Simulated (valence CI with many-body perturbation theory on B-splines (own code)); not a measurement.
## Hs²⁷⁺: electric-dipole lines

Method: configuration interaction combined with many-body perturbation theory (CI+MBPT): three valence electrons over a frozen Dirac-Fock core [Xe] 4f14 5d10, a basis of 7 s, 7 p, 7 d, 7 f, 4 g, 2 h functions for each j, with the one-electron correlation potential Σ1, the two-electron term Σ2, the three-electron term Σ3, Breit, model QED; selected CI, second order for the rest, scaled by the run's own slope (own B-spline code, finite nucleus).

No measured spectrum was set against this ion. As an estimate, large intervals hold to a few tenths of a per cent, small ones and those within an open d or f shell to about a per cent. Excitations out of the core, of the other parity, are not computed and may begin above about 146 eV (a cautious bound); beyond it only levels of the ground parity were kept, without lifetimes. The start configuration was taken from a lighter ion of the sequence.

Lines 101 to 150 of 600 in falling wavelength, among levels below 146.02 eV, chosen from the strongest by gf and those to the six lowest levels. Wavelengths and rates use the calculated energies. Electric multipoles are in the length gauge, E1 and E2 with the static RPA response of the core. Weak lines are less certain than strong ones. Lines between different terms over intervals too small for the method are left out, as are lines whose strength nearly cancels. The highest levels of a list are the least certain. Branching is blank where the lifetime is uncertain.

Levels are named by their leading jj configuration (3d3/2^4 stands for four electrons in 3d with j = 3/2), which in mixed levels can hold well under half, so a name can repeat and another be missing. Letters in brackets count levels of one name in rising energy.

```
λ vac (Å)                           Upper                        Lower   A (s⁻¹)  log gf  Branch %
    272.1   (5f7/2 6p1/2 6p3/2) J=5/2 [a]   (5f7/2 6s 6p3/2) J=5/2 [a]  3.27e+09   -0.66          
    271.4   (5f5/2 5f7/2 6p1/2) J=7/2 [b]   (5f5/2 5f7/2 6s) J=9/2 [b]  3.59e+09   -0.50      22.7
    271.0           (5f7/2^2 6p1/2) J=5/2           (5f7/2^2 6s) J=5/2  7.04e+09   -0.33      45.6
    271.0   (5f5/2 5f7/2 6p1/2) J=3/2 [b]   (5f5/2 5f7/2 6s) J=3/2 [b]  6.23e+09   -0.56      39.2
    270.7  (5f5/2 5f7/2 6p1/2) J=11/2 [b]      (5f5/2 5f7/2 6s) J=13/2  1.07e+10    0.15      68.2
    270.0   (5f5/2 6p1/2 6p3/2) J=3/2 [a]       (5f5/2 6s 6p3/2) J=1/2  2.87e+09   -0.90          
    269.8           (5f5/2^2 6p1/2) J=3/2           (5f5/2^2 6s) J=3/2  2.97e+09   -0.89      19.4
    269.4          (5f7/2^2 6p1/2) J=13/2          (5f7/2^2 6s) J=13/2  6.65e+09    0.01      43.0
    269.3           (5f7/2^2 6p1/2) J=9/2           (5f7/2^2 6s) J=9/2  6.50e+09   -0.15      42.1
    269.1   (5f5/2 5f7/2 6p1/2) J=9/2 [b]   (5f5/2 5f7/2 6s) J=7/2 [a]  2.20e+09   -0.62      14.1
    268.3   (5f5/2 6p1/2 6p3/2) J=7/2 [a]   (5f5/2 6s 6p3/2) J=5/2 [a]  3.88e+09   -0.47          
    267.9   (5f5/2 6p1/2 6p3/2) J=5/2 [a]   (5f5/2 6s 6p3/2) J=5/2 [a]  5.40e+09   -0.46          
    267.6   (5f7/2 6p1/2 6p3/2) J=7/2 [b]   (5f7/2 6s 6p3/2) J=5/2 [a]  5.05e+09   -0.36          
    267.2   (5f5/2 6p1/2 6p3/2) J=7/2 [a]   (5f5/2 6s 6p3/2) J=7/2 [a]  6.79e+09   -0.24          
    266.9   (5f5/2 5f7/2 6p1/2) J=3/2 [a]   (5f5/2 5f7/2 6s) J=5/2 [a]  1.16e+09   -1.31       7.8
    266.8           (5f5/2^2 6p1/2) J=7/2           (5f5/2^2 6s) J=7/2  4.79e+09   -0.39      30.4
    266.8   (5f5/2 6p1/2 6p3/2) J=5/2 [a]   (5f5/2 6s 6p3/2) J=7/2 [a]  6.31e+09   -0.39          
    266.2           (5f5/2^2 6p1/2) J=5/2           (5f5/2^2 6s) J=7/2  2.46e+07   -2.80       0.2
    266.0           (5f5/2 6p1/2^2) J=5/2   (5f5/2 6s 6p1/2) J=5/2 [b]  1.17e+10   -0.13      31.4
    265.8   (5f5/2 5f7/2 6p1/2) J=7/2 [b]   (5f5/2 5f7/2 6s) J=7/2 [a]  5.44e+08   -1.34       3.4
    265.8       (5f7/2 6p1/2 6p3/2) J=3/2       (5f7/2 6s 6p3/2) J=3/2  3.67e+09   -0.81          
    265.6   (5f5/2 6p1/2 6p3/2) J=3/2 [a]   (5f5/2 6s 6p3/2) J=3/2 [a]  5.10e+09   -0.67          
    265.6   (5f7/2 6p1/2 6p3/2) J=7/2 [a]   (5f7/2 6s 6p3/2) J=9/2 [a]  9.09e+09   -0.11          
    265.5   (5f7/2 6p1/2 6p3/2) J=7/2 [a]   (5f7/2 6s 6p3/2) J=7/2 [a]  3.82e+09   -0.49          
    265.4   (5f5/2 5f7/2 6p1/2) J=9/2 [b]  (5f5/2 5f7/2 6s) J=11/2 [a]  3.66e+09   -0.41      23.6
    265.2   (5f7/2 6p1/2 6p3/2) J=5/2 [b]       (5f7/2 6s 6p3/2) J=3/2  7.60e+09   -0.32          
    265.0           (5f5/2 6p1/2^2) J=5/2       (5f5/2 6s 6p1/2) J=3/2  7.50e+09   -0.32      20.2
    265.0       (5f5/2 6p1/2 6p3/2) J=9/2       (5f5/2 6s 6p3/2) J=9/2  7.28e+09   -0.12          
    264.4   (5f5/2 5f7/2 6p1/2) J=7/2 [b]   (5f5/2 5f7/2 6s) J=9/2 [a]  2.90e+09   -0.61      18.4
    264.0   (5f7/2 6p1/2 6p3/2) J=5/2 [a]   (5f7/2 6s 6p3/2) J=7/2 [a]  9.08e+09   -0.24          
    263.9           (5f7/2 6p1/2^2) J=7/2   (5f7/2 6s 6p1/2) J=7/2 [b]  1.23e+10    0.01      32.5
    263.9   (5f7/2 6p1/2 6p3/2) J=9/2 [a]   (5f7/2 6s 6p3/2) J=9/2 [a]  2.32e+09   -0.62          
    263.4   (5f5/2 5f7/2 6p1/2) J=3/2 [b]   (5f5/2 5f7/2 6s) J=5/2 [b]  1.72e+09   -1.15      10.8
    263.4   (5f5/2 5f7/2 6p1/2) J=3/2 [b]   (5f5/2 5f7/2 6s) J=3/2 [a]  2.17e+09   -1.04      13.6
    263.0   (5f7/2 6p1/2 6p3/2) J=9/2 [a]      (5f7/2 6s 6p3/2) J=11/2  1.04e+10    0.03          
    263.0           (5f7/2 6p1/2^2) J=7/2       (5f7/2 6s 6p1/2) J=5/2  8.12e+09   -0.17      21.4
    263.0          (5f5/2 6s 6p1/2) J=7/2              (5f5/2^3) J=5/2  5.40e+08   -1.35       8.2
    262.8              (6s^2 6p1/2) J=1/2           (5f5/2^2 6s) J=1/2  3.92e+09   -1.09      95.0
    261.5   (5f5/2 6p1/2 6p3/2) J=5/2 [b]   (5f5/2 6s 6p3/2) J=3/2 [a]  4.03e+09   -0.61          
    260.9   (5f5/2 6p1/2 6p3/2) J=7/2 [b]       (5f5/2 6s 6p3/2) J=9/2  1.12e+10   -0.04          
    260.9   (5f5/2 6p1/2 6p3/2) J=3/2 [a]   (5f5/2 6s 6p3/2) J=5/2 [a]  3.80e+09   -0.81          
    260.8           (5f5/2 6p1/2^2) J=5/2       (5f5/2 6s 6p1/2) J=7/2  1.61e+10   -0.01      43.4
    259.9           (5f7/2 6p1/2^2) J=7/2       (5f7/2 6s 6p1/2) J=9/2  1.57e+10    0.10      41.4
    259.8   (5f7/2 6p1/2 6p3/2) J=7/2 [b]   (5f7/2 6s 6p3/2) J=9/2 [a]  1.77e+09   -0.84          
    259.7   (5f7/2 6p1/2 6p3/2) J=7/2 [b]   (5f7/2 6s 6p3/2) J=7/2 [a]  2.73e+09   -0.66          
    258.9          (5f5/2 6s 6p1/2) J=3/2              (5f5/2^3) J=5/2  5.24e+08   -1.68       8.0
    258.8   (5f7/2 6p1/2 6p3/2) J=9/2 [b]   (5f7/2 6s 6p3/2) J=9/2 [a]  4.81e+09   -0.32          
    258.8              (6s 6p1/2^2) J=1/2        (5f5/2^2 6p1/2) J=1/2  3.58e+09   -1.14      27.5
    258.8   (5f7/2 6p1/2 6p3/2) J=9/2 [b]   (5f7/2 6s 6p3/2) J=7/2 [a]  2.49e+09   -0.60          
    258.6   (5f5/2 6p1/2 6p3/2) J=3/2 [b]       (5f5/2 6s 6p3/2) J=1/2  4.67e+09   -0.73
```

Cost: the calculation behind this needed 3.3 min of wall time on one thread of Arm Neoverse N1. The host was shared with other jobs, which can slow a run.
